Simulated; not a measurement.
Values are calculated unless marked as measured or tabulated.
Am, configuration [Rn] 5f7 7s2. Level of theory: scalar-relativistic Kohn-Sham, PBE, spin-polarised, spherical densities, finite nucleus; open shells are filled with parallel spins first (spin-orbit coupling, left out, can overturn this in heavy ions); Fermi nuclear charge, rms radius 5.9048 fm (a radial shooting solver on a logarithmic mesh with Libxc functionals).

Local quantities along the radius. ELF = 1/(1 + alpha^2) is the electron localisation function; alpha = (tau - tau_W)/tau_unif compares the Pauli kinetic energy density with that of the uniform gas (summed over spins). tau is taken from the large components.

r (bohr)	ELF	alpha
0.0005292	1.000	0.01609
0.000621	1.000	0.01692
0.0007287	1.000	0.01792
0.000862	1.000	0.01920
0.001012	1.000	0.02068
0.001187	0.999	0.02251
0.001393	0.999	0.02476
0.001635	0.999	0.02760
0.001934	0.999	0.03142
0.002269	0.999	0.03617
0.002663	0.998	0.04245
0.003125	0.997	0.05093
0.003668	0.996	0.06264
0.004304	0.994	0.07924
0.005091	0.989	0.1049
0.005975	0.980	0.1421
0.007011	0.962	0.1994
0.008228	0.922	0.2899
0.009656	0.842	0.4329
0.01142	0.694	0.6643
0.0134	0.518	0.9644
0.01573	0.383	1.268
0.01846	0.335	1.408
0.02166	0.379	1.279
0.02562	0.508	0.9850
0.03007	0.646	0.7408
0.03529	0.731	0.6072
0.04141	0.740	0.5929
0.0486	0.661	0.7154
0.05749	0.491	1.018
0.06746	0.362	1.327
0.07917	0.380	1.276
0.0929	0.532	0.9382
0.109	0.674	0.6952
0.1279	0.695	0.6621
0.1513	0.547	0.9098
0.1776	0.342	1.386
0.2084	0.345	1.378
0.2446	0.554	0.8972
0.287	0.702	0.6509
0.3395	0.686	0.6766
0.3984	0.507	0.9853
0.4676	0.316	1.473
0.5487	0.373	1.298
0.6439	0.585	0.8424
0.7617	0.638	0.7529
0.8939	0.541	0.9209
1.049	0.441	1.127
1.231	0.446	1.115
1.445	0.522	0.9564
1.709	0.554	0.8981
2.005	0.473	1.056
2.353	0.307	1.502
2.762	0.178	2.150
3.241	0.161	2.281
3.803	0.288	1.573
4.499	0.584	0.8434
5.279	0.805	0.4926
6.195	0.889	0.3541
7.27	0.902	0.3293
8.532	0.863	0.3981
10.09	0.707	0.6436
11.84	0.359	1.335
13.9	0.070	3.654

On this mesh the ELF has minima near r = 0.018, 0.067, 0.18, 0.47, 1.0, 3.2 bohr, which separate the shells, and maxima near 0.041 (0.74), 0.13 (0.70), 0.29 (0.70), 0.76 (0.64), 1.7 (0.55), 7.3 (0.90).

Self-consistent cycle (total energy in hartree, residual of the potential): 1: -30364.98513, 1e+01; 2: -30367.41788, 6e+00; 3: -30366.67973, 1e+00; 4: -30366.31102, 3e-01; 5: -30366.31727, 6e-02; 6: -30366.32548, 2e-02; 7: -30366.32608, 4e-03; 8: -30366.32611, 1e-03; 9: -30366.32612, 7e-05; 10: -30366.32611, 4e-05; 11: -30366.32611, 2e-06; 12: -30366.32611, 2e-07; 13: -30366.32611, 8e-08; 14: -30366.32611, 1e-08.

The calculation behind this took 0.45 s of wall time on one thread (processor not recorded).
